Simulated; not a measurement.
Born–Oppenheimer molecular dynamics of CH3AsO (6 atoms, charge 0, multiplicity 1). It starts from a relaxed structure.

Method: RKS BLYP-D4/def2-SVP.

| Quantity | Value |
| --- | --- |
| ensemble | NVT, Nosé–Hoover chain |
| time step | 0.5 fs |
| steps asked | 150 |
| set temperature | 400 K |
| thermostat | time constant 100 fs, chain length 3 (defaults) |
| seed | 225101 |

Frames 0.5 fs apart, positions in Å, forces in eV/Å.

Velocities at 30.0 fs (Å/ps):

```
C 8.22 1.04 0.89
O -5.32 2.50 1.11
As -0.14 -0.50 -0.17
H -5.04 -12.23 3.45
H -1.52 -3.39 -7.90
H 3.38 0.68 -11.18
```

```xyz
6
Properties=species:S:1:pos:R:3:forces:R:3 time_fs=30.0 energy_less_start_eV=0.117 T=184
C 0.042 -0.393 -0.564 0.25 0.12 1.48
O -1.189 0.118 -0.230 -0.53 0.31 0.18
As 0.125 1.305 0.530 -0.05 -0.26 0.54
H 0.386 -0.193 -1.572 0.37 -0.46 -0.79
H 0.370 -1.272 0.052 0.09 0.07 -0.76
H 0.283 0.566 1.956 -0.12 0.23 -0.65
6
Properties=species:S:1:pos:R:3:forces:R:3 time_fs=30.5 energy_less_start_eV=0.105 T=207
C 0.046 -0.393 -0.563 0.03 0.19 1.57
O -1.192 0.119 -0.229 -0.35 0.26 0.16
As 0.125 1.305 0.530 -0.07 -0.26 0.46
H 0.384 -0.200 -1.571 0.40 -0.42 -0.89
H 0.369 -1.274 0.048 0.10 0.03 -0.70
H 0.284 0.567 1.950 -0.12 0.20 -0.59
6
Properties=species:S:1:pos:R:3:forces:R:3 time_fs=31.0 energy_less_start_eV=0.090 T=236
C 0.050 -0.392 -0.562 -0.15 0.30 1.55
O -1.195 0.121 -0.229 -0.18 0.20 0.13
As 0.125 1.305 0.530 -0.09 -0.26 0.36
H 0.383 -0.207 -1.572 0.40 -0.38 -0.91
H 0.369 -1.276 0.041 0.12 -0.03 -0.62
H 0.286 0.568 1.942 -0.11 0.16 -0.51
6
Properties=species:S:1:pos:R:3:forces:R:3 time_fs=31.5 energy_less_start_eV=0.073 T=269
C 0.054 -0.392 -0.561 -0.30 0.44 1.42
O -1.197 0.122 -0.228 0.00 0.15 0.11
As 0.124 1.304 0.530 -0.10 -0.24 0.24
H 0.383 -0.216 -1.576 0.37 -0.36 -0.85
H 0.369 -1.277 0.033 0.14 -0.11 -0.51
H 0.287 0.569 1.933 -0.10 0.12 -0.41
6
Properties=species:S:1:pos:R:3:forces:R:3 time_fs=32.0 energy_less_start_eV=0.056 T=302
C 0.058 -0.391 -0.559 -0.42 0.59 1.19
O -1.200 0.123 -0.228 0.16 0.10 0.09
As 0.124 1.304 0.530 -0.12 -0.21 0.11
H 0.383 -0.225 -1.581 0.31 -0.33 -0.70
H 0.369 -1.279 0.024 0.16 -0.20 -0.39
H 0.287 0.571 1.923 -0.09 0.06 -0.29
6
Properties=species:S:1:pos:R:3:forces:R:3 time_fs=32.5 energy_less_start_eV=0.041 T=331
C 0.062 -0.390 -0.558 -0.51 0.74 0.89
O -1.203 0.125 -0.227 0.32 0.04 0.08
As 0.124 1.304 0.530 -0.13 -0.18 -0.04
H 0.385 -0.235 -1.589 0.23 -0.31 -0.50
H 0.370 -1.281 0.013 0.17 -0.29 -0.27
H 0.288 0.573 1.913 -0.08 0.00 -0.16
6
Properties=species:S:1:pos:R:3:forces:R:3 time_fs=33.0 energy_less_start_eV=0.031 T=351
C 0.066 -0.389 -0.556 -0.58 0.87 0.55
O -1.206 0.126 -0.226 0.47 -0.01 0.06
As 0.124 1.304 0.530 -0.15 -0.13 -0.19
H 0.387 -0.246 -1.597 0.14 -0.28 -0.25
H 0.371 -1.284 0.003 0.18 -0.38 -0.14
H 0.288 0.575 1.901 -0.07 -0.06 -0.02
6
Properties=species:S:1:pos:R:3:forces:R:3 time_fs=33.5 energy_less_start_eV=0.026 T=361
C 0.070 -0.388 -0.554 -0.63 0.97 0.20
O -1.208 0.128 -0.226 0.61 -0.07 0.04
As 0.124 1.303 0.530 -0.16 -0.08 -0.35
H 0.389 -0.258 -1.606 0.05 -0.25 0.01
H 0.372 -1.288 -0.009 0.18 -0.44 -0.03
H 0.289 0.577 1.890 -0.05 -0.13 0.12
6
Properties=species:S:1:pos:R:3:forces:R:3 time_fs=34.0 energy_less_start_eV=0.028 T=359
C 0.074 -0.386 -0.551 -0.66 1.02 -0.12
O -1.211 0.129 -0.225 0.75 -0.12 0.03
As 0.124 1.303 0.530 -0.17 -0.03 -0.50
H 0.392 -0.271 -1.615 -0.05 -0.20 0.26
H 0.374 -1.293 -0.020 0.16 -0.47 0.06
H 0.289 0.578 1.879 -0.04 -0.20 0.27
6
Properties=species:S:1:pos:R:3:forces:R:3 time_fs=34.5 energy_less_start_eV=0.034 T=348
C 0.077 -0.385 -0.549 -0.68 1.01 -0.40
O -1.213 0.130 -0.224 0.87 -0.17 0.01
As 0.124 1.303 0.530 -0.18 0.03 -0.65
H 0.394 -0.283 -1.624 -0.13 -0.14 0.49
H 0.376 -1.300 -0.031 0.14 -0.45 0.14
H 0.289 0.579 1.869 -0.02 -0.27 0.42
6
Properties=species:S:1:pos:R:3:forces:R:3 time_fs=35.0 energy_less_start_eV=0.044 T=329
C 0.081 -0.383 -0.547 -0.69 0.94 -0.62
O -1.216 0.132 -0.224 0.98 -0.21 -0.01
As 0.124 1.302 0.529 -0.19 0.08 -0.78
H 0.396 -0.296 -1.631 -0.20 -0.07 0.67
H 0.379 -1.307 -0.042 0.10 -0.40 0.19
H 0.289 0.579 1.860 -0.01 -0.33 0.55
6
Properties=species:S:1:pos:R:3:forces:R:3 time_fs=35.5 energy_less_start_eV=0.056 T=307
C 0.084 -0.381 -0.546 -0.69 0.80 -0.77
O -1.218 0.133 -0.223 1.09 -0.25 -0.02
As 0.124 1.302 0.529 -0.20 0.12 -0.89
H 0.398 -0.310 -1.637 -0.25 0.01 0.80
H 0.382 -1.315 -0.052 0.05 -0.29 0.22
H 0.288 0.579 1.852 0.00 -0.38 0.66
```

Of the whole run (75 fs, mean temperature of the second half 213 K): The conserved energy stayed within 0.12 meV per atom of its start (net change 0.1 meV per atom), so the integration is sound. The mean temperature of the second half is 47 % below the set value. A run of 0.075 ps of so small a system gives no equilibrium averages.

Run time: 2.9 min on 1 CPU thread of a shared host.
